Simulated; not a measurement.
All-electron atom: Np35+ in [Kr] 4d10 4f12.

Method: scalar-relativistic Kohn-Sham, LB94 model potential, spin-polarised, spherical densities, finite nucleus; open shells are filled with parallel spins first (spin-orbit coupling, left out, can overturn this in heavy ions); Fermi nuclear charge, rms radius 5.7436 fm; computed with a radial shooting solver on a logarithmic mesh with Libxc functionals.

Energy parts (hartree):
part                   energy
kinetic            33337.8589
electron-nucleus  -68871.3963
Hartree             7837.5446
(The LB94 potential has no energy functional, so no total or exchange-correlation energy is given.)

Orbitals (lengths in bohr, moments of r in powers of bohr; r(max) is where P^2 peaks; r(90%) holds 90 % of the orbital's charge):
1s down: occ. 1; eigenvalue (hartree) -4431.447; r(max) 0.007964; <1/r> 125.1; r(90%) 0.0249
1s up: occ. 1; eigenvalue (hartree) -4431.447; r(max) 0.007964; <1/r> 125.1; r(90%) 0.0249
2s down: occ. 1; eigenvalue (hartree) -868.0789; r(max) 0.04745; <1/r> 29.52; r(90%) 0.0880
2s up: occ. 1; eigenvalue (hartree) -868.0756; r(max) 0.04745; <1/r> 29.52; r(90%) 0.0880
2p down: occ. 3; eigenvalue (hartree) -726.6721; r(max) 0.04065; <1/r> 24.54; r(90%) 0.0860
2p up: occ. 3; eigenvalue (hartree) -726.6693; r(max) 0.04065; <1/r> 24.54; r(90%) 0.0860
3s up: occ. 1; eigenvalue (hartree) -251.6692; r(max) 0.1343; <1/r> 10.89; r(90%) 0.213
3s down: occ. 1; eigenvalue (hartree) -251.6546; r(max) 0.1343; <1/r> 10.89; r(90%) 0.213
3p up: occ. 3; eigenvalue (hartree) -212.4559; r(max) 0.1372; <1/r> 9.498; r(90%) 0.223
3p down: occ. 3; eigenvalue (hartree) -212.4352; r(max) 0.1372; <1/r> 9.501; r(90%) 0.223
3d up: occ. 5; eigenvalue (hartree) -179.0099; r(max) 0.1121; <1/r> 8.808; r(90%) 0.210
3d down: occ. 5; eigenvalue (hartree) -178.9973; r(max) 0.1121; <1/r> 8.810; r(90%) 0.210
4s up: occ. 1; eigenvalue (hartree) -94.13611; r(max) 0.2968; <1/r> 4.825; r(90%) 0.442
4s down: occ. 1; eigenvalue (hartree) -94.01018; r(max) 0.2968; <1/r> 4.824; r(90%) 0.442
4p up: occ. 3; eigenvalue (hartree) -81.08859; r(max) 0.3167; <1/r> 4.260; r(90%) 0.478
4p down: occ. 3; eigenvalue (hartree) -80.97051; r(max) 0.3167; <1/r> 4.258; r(90%) 0.478
4d up: occ. 5; eigenvalue (hartree) -68.24537; r(max) 0.3176; <1/r> 3.890; r(90%) 0.499
4d down: occ. 5; eigenvalue (hartree) -68.13003; r(max) 0.3177; <1/r> 3.888; r(90%) 0.500
4f up: occ. 7; eigenvalue (hartree) -54.96831; r(max) 0.2700; <1/r> 3.602; r(90%) 0.495
4f down: occ. 5; eigenvalue (hartree) -54.85540; r(max) 0.2700; <1/r> 3.601; r(90%) 0.495

The highest occupied level is 4f down at -1492.7 eV. Spin moment in Bohr magnetons: 2. The density falls to 0.001 e/bohr^3 at r = 1.06 bohr.

Cost: the calculation behind this took 0.46 s (wall time) on one thread (processor not recorded).
